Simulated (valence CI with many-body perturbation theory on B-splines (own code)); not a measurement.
**Which ion has this spectrum?**

A relativistic CI+MBPT calculation for an atom or ion with 6 electrons gives these levels (eV):

```csv
J,Parity,E,g
0,even,0,
1,even,5772,1.44
2,even,5787,1.09
2,odd,6273,1.44
1,odd,6407,1.10
2,even,11627,1.26
0,even,11725,
2,odd,12013,1.52
3,odd,12058,1.26
0,odd,12174,
1,odd,12207,1.28
2,odd,12209,1.01
1,odd,12217,1.24
2,even,12738,1.27
```

The energies are calculated, and their last digits are not significant.

Problem. Which is it?
A. Es93+
B. Bk91+
C. Cf92+
D. No96+

Solution. A. Es93+, ground level (2s^2 2p1/2^2) J=0.

Time and hardware: the calculation behind this took 1.7 min of wall time on one thread of Arm Neoverse V1. The host was shared, so the time is rough.
